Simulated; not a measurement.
Species: Fl I. Configuration: [Rn] 5f14 6d10 7s2 7p2 (a chosen configuration; the ground configuration is not known). Method: scalar-relativistic Kohn-Sham, PBE, spin-polarised, spherical densities, point nucleus; open shells are filled with parallel spins first (spin-orbit coupling, left out, can overturn this in heavy ions); computed with a radial shooting solver on a logarithmic mesh with Libxc functionals.

Normalised radial functions P(r) = r R(r), r in bohr:

r,6p up,7s up
0.001609,0.0140,0.0739
0.002621,0.0286,0.0789
0.00427,0.0567,0.0704
0.0069,0.1054,0.0381
0.01124,0.1784,-0.0249
0.01831,0.2447,-0.0949
0.02983,0.2014,-0.0930
0.04821,-0.0626,0.0462
0.07853,-0.3346,0.1483
0.1279,0.0320,-0.0919
0.2084,0.4408,-0.1314
0.3368,-0.4165,0.2768
0.5487,-0.2421,-0.1811
0.8939,1.0828,-0.2535
1.456,0.7513,0.6396
2.353,0.1288,0.7021
3.834,0.0045,0.2308
6.245,0.0000,0.0220
10.17,0.0000,0.0004

6p up: eigenvalue -77.270 eV, 4 radial nodes at r = 0.0442, 0.125, 0.279, 0.595 bohr, <r> = 1.11 bohr, 90 % of the charge inside 1.57 bohr. 7s up: eigenvalue -16.026 eV, 6 radial nodes at r = 0.00949, 0.0425, 0.112, 0.241, 0.487, 1.03 bohr, <r> = 2.16 bohr, 90 % of the charge inside 3.14 bohr.

The run behind this took 0.36 s of wall time on one thread (processor not recorded).
